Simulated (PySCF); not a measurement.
Isomers of C2H10O2SSi2.

All values: PBE0/pcSseg-1 (PySCF) at GFN2-xTB geometries, gas phase, one conformer each.

**Question.** Rank by LUMO energy, highest first.
A. `[OH:1][CH2:2][CH2:3][Si@@H:4]([OH:5])[SiH2:6][SH:7]` with H–O1–C2–C3 60°, O1–C2–C3–Si4 60°, C2–C3–Si4–O5 -19°, C3–Si4–O5–H -12°, C3–Si4–Si6–S7 173°
B. `[CH3:1][O:2][CH2:3][S:4][SiH2:5][O:6][SiH3:7]` with C1–O2–C3–S4 173°, O2–C3–S4–Si5 -39°, C3–S4–Si5–O6 -49°
C. `[CH3:1][S:2][CH2:3][O:4][SiH2:5][O:6][SiH3:7]` with C1–S2–C3–O4 -65°, S2–C3–O4–Si5 -50°, C3–O4–Si5–O6 -175°, O4–Si5–O6–Si7 67°

**Answer.** C (0.35 eV), B (0.01 eV), A (-0.40 eV).

**Question.** Rank by the lowest IAO charge on any atom, highest value first.
A. `[OH:1][CH2:2][CH2:3][Si@@H:4]([OH:5])[SiH2:6][SH:7]` with H–O1–C2–C3 60°, O1–C2–C3–Si4 60°, C2–C3–Si4–O5 -19°, C3–Si4–O5–H -12°, C3–Si4–Si6–S7 173°
B. `[CH3:1][O:2][SiH2:3][O:4][CH2:5][SiH2:6][SH:7]` with C1–O2–Si3–O4 -179°, O2–Si3–O4–C5 177°, Si3–O4–C5–Si6 80°, O4–C5–Si6–S7 174°, C5–Si6–S7–H -46°
C. `[CH3:1][O:2][CH2:3][S:4][SiH2:5][O:6][SiH3:7]` with C1–O2–C3–S4 173°, O2–C3–S4–Si5 -39°, C3–S4–Si5–O6 -49°

**Answer.** B (-0.634 e), A (-0.814 e), C (-0.890 e).

**Question.** Rank by HOMO energy, highest first.
A. `[CH3:1][O:2][CH2:3][S:4][SiH2:5][O:6][SiH3:7]` with C1–O2–C3–S4 173°, O2–C3–S4–Si5 -39°, C3–S4–Si5–O6 -49°
B. `[SiH3:1][O:2][SiH2:3][O:4][CH2:5][CH2:6][SH:7]` with Si1–O2–Si3–O4 10°, O2–Si3–O4–C5 35°, Si3–O4–C5–C6 -126°, O4–C5–C6–S7 -64°, C5–C6–S7–H 49°
C. `[CH3:1][O:2][SiH2:3][O:4][CH2:5][SiH2:6][SH:7]` with C1–O2–Si3–O4 -179°, O2–Si3–O4–C5 177°, Si3–O4–C5–Si6 80°, O4–C5–Si6–S7 174°, C5–Si6–S7–H -46°

**Answer.** B (-6.73 eV), A (-6.90 eV), C (-7.30 eV).

All values together:

```tsv
SMILES	μ (D)	HOMO (eV)	LUMO (eV)	lowest IAO charge (e)	highest IAO charge (e)	lowest Hirshfeld charge (e)	highest Hirshfeld charge (e)
CO[SiH2]OC[SiH2]S	1.88	-7.30	-0.03	-0.634 (O)	+1.229 (Si)	-0.224 (O)	+0.436 (Si)
COCS[SiH2]O[SiH3]	2.91	-6.90	0.01	-0.890 (O)	+0.949 (Si)	-0.301 (O)	+0.395 (Si)
CSCO[SiH2]O[SiH3]	0.98	-6.79	0.35	-0.888 (O)	+1.210 (Si)	-0.302 (O)	+0.434 (Si)
[SiH3]O[SiH2]OCCS	2.32	-6.73	0.06	-0.893 (O)	+1.218 (Si)	-0.304 (O)	+0.460 (Si)
OCC[Si@@H](O)[SiH2]S	4.60	-6.94	-0.40	-0.814 (O)	+0.888 (Si)	-0.322 (O)	+0.334 (Si)
```

Conformers: `[CH3:1][O:2][SiH2:3][O:4][CH2:5][SiH2:6][SH:7]` with C1–O2–Si3–O4 -179°, O2–Si3–O4–C5 177°, Si3–O4–C5–Si6 80°, O4–C5–Si6–S7 174°, C5–Si6–S7–H -46°; `[CH3:1][O:2][CH2:3][S:4][SiH2:5][O:6][SiH3:7]` with C1–O2–C3–S4 173°, O2–C3–S4–Si5 -39°, C3–S4–Si5–O6 -49°; `[CH3:1][S:2][CH2:3][O:4][SiH2:5][O:6][SiH3:7]` with C1–S2–C3–O4 -65°, S2–C3–O4–Si5 -50°, C3–O4–Si5–O6 -175°, O4–Si5–O6–Si7 67°; `[SiH3:1][O:2][SiH2:3][O:4][CH2:5][CH2:6][SH:7]` with Si1–O2–Si3–O4 10°, O2–Si3–O4–C5 35°, Si3–O4–C5–C6 -126°, O4–C5–C6–S7 -64°, C5–C6–S7–H 49°; `[OH:1][CH2:2][CH2:3][Si@@H:4]([OH:5])[SiH2:6][SH:7]` with H–O1–C2–C3 60°, O1–C2–C3–Si4 60°, C2–C3–Si4–O5 -19°, C3–Si4–O5–H -12°, C3–Si4–Si6–S7 173°.

Timing: 5 timed runs behind this (PBE0/pcSseg-1 NMR shielding; inputs of 17 atoms) needed 57 s to 1.9 min of wall time each (median 71 s), on one thread of Arm Neoverse N1 or Intel Xeon at 2.5 GHz. The hosts were shared with other jobs.
